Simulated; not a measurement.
Consider the formal exchange of groups at the Si–O bond: `CC(=O)O[Si](F)(Cl)Cl` + `C=CCC=C` → `C=C[Si](F)(Cl)Cl` + `C=CCOC(C)=O`.

Program: an electronic-structure code. Geometries: PBE0-D4/def2-TZVP. ΔE: electronic, gas phase. CCSD(T)/CBS adds triple-zeta CCSD(T) − MP2 to the extrapolated MP2 energy (def2 sets, frozen cores). Functionals use def2-TZVPP. One conformer a species, not always the lowest.

`CC(=O)O[Si](F)(Cl)Cl`:

Cartesian coordinates in Å:
```
C -0.483 1.288 1.457
C -0.384 0.677 0.101
O -0.790 1.139 -0.923
O 0.253 -0.530 0.141
Si 0.543 -1.431 -1.205
F -0.807 -1.814 -1.913
Cl 1.749 -0.487 -2.508
Cl 1.411 -3.121 -0.537
H -1.014 2.234 1.396
H -0.999 0.603 2.131
H 0.521 1.442 1.859
```

`C=CCC=C`:

Z-matrix (Å, degrees):
```
C
C 1 1.498
C 1 1.498 2 111.8
H 1 1.096 2 109.8 3 -121.1
H 1 1.096 2 109.0 3 121.6
C 2 1.325 1 124.9 3 -117.4
H 2 1.088 1 115.6 3 61.4
C 3 1.325 1 124.9 2 -117.6
H 3 1.088 1 115.6 2 61.3
H 6 1.086 2 121.4 1 -0.8
H 6 1.084 2 121.6 1 179.4
H 8 1.084 3 121.6 1 179.5
H 8 1.086 3 121.4 1 -0.8
```

`C=C[Si](F)(Cl)Cl`:

Z-matrix (Å, degrees):
```
Si
C 1 1.831
Cl 1 2.031 2 111.7
F 1 1.585 2 109.3 3 119.2
Cl 1 2.032 2 111.7 3 -121.6
C 2 1.330 1 121.9 3 -118.9
H 2 1.087 1 118.6 3 61.0
H 6 1.085 2 121.9 1 -0.0
H 6 1.086 2 121.8 1 180.0
```

`C=CCOC(C)=O`:

```xyz
15

C     1.036    1.030   -2.467
C     0.150    0.627   -1.568
C     0.208   -0.702   -0.900
O     0.357   -0.577    0.523
C    -0.767   -0.353    1.219
C    -0.476   -0.243    2.684
O    -1.854   -0.254    0.716
H     0.952    1.993   -2.956
H     1.877    0.405   -2.752
H    -0.688    1.261   -1.294
H    -0.700   -1.276   -1.103
H     1.080   -1.267   -1.228
H     0.198    0.597    2.862
H    -1.404   -0.098    3.230
H     0.031   -1.145    3.033
```

Is it downhill or uphill in electronic energy at CCSD(T)/CBS, and by how much? (Best estimate.)

The calculation gave: Uphill: ΔE = +1.26 eV.

What do these levels give: B2PLYP, PBE0, HF/def2-TZVPP, CCSD/def2-TZVPP, HF/def2-QZVPP, SCS-MP2/def2-QZVPP? (Best estimate.)

The calculation gave: B2PLYP 1.24, PBE0 1.18, HF/def2-TZVPP 1.32, CCSD/def2-TZVPP 1.28, HF/def2-QZVPP 1.33, SCS-MP2/def2-QZVPP 1.30 eV.

Largest T1 diagnostic among the species: 0.014.

From PBE to PBE0 (25 % exact exchange), in def2-TZVPP and without D4, ΔE moves by +0.07 eV.

Wall times of runs on species here (9 to 15 atoms): PBE0-D4/def2-TZVPP single point (4 runs), 2.1 to 8.5 s each on 2 to 4 threads, plus one NVIDIA H100 GPU for 2 of the runs; MP2/def2-QZVPP single point (4 runs), 4.2 to 24 s each on 2 to 4 threads, plus one NVIDIA H100 GPU for 2 of the runs; CCSD(T)/def2-TZVPP single point (4 runs), 9 s to 2.2 min each on 2 to 4 threads, plus one NVIDIA H100 GPU for 2 of the runs; PBE0-D4/def2-TZVP vibrational analysis (3 runs), 2 to 2.8 min each on 2 to 4 threads, plus one NVIDIA H100 GPU for one of the runs. They ran on various AMD EPYC and Intel Xeon processors (where recorded). Some hosts and some GPUs were shared with other jobs. The program was a development build.
